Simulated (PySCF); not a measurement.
Species: BNH4, net charge 0, triplet state. 
Structure (B3LYP-D3(BJ)/def2-TZVP (unnamed code) minimum search):
```
N
H 1 1.0113
H 1 1.0168 2 112.37
B 1 1.4430 2 123.77 3 -180.00
H 4 1.2379 1 114.25 2 124.29
H 4 1.2379 5 97.76 1 -121.07
```
Charge 0, spin multiplicity 3.

Dispersion corrections to the total energy (kcal/mol) from the dftd3 and dftd4 libraries through PySCF: D3(BJ) without and D4 with the three-body term, each with the damping fitted for the functional named.

| functional | D3(BJ) | D4 |
|---|---|---|
| B2GP-PLYP | -0.69 | -0.42 |
| HF | … | -4.66 |
| TPSSh | -1.46 | -1.30 |
| B3LYP | -2.26 | … |
| PBE0 | -1.09 | … |
| PW6B95 | -0.55 | -0.97 |
| BP86 | -1.92 | -1.33 |

**Question.** Complete the blanks.

**Answer.** 
- HF, D3(BJ): -13.31
- B3LYP, D4: -1.72
- PBE0, D4: -0.87
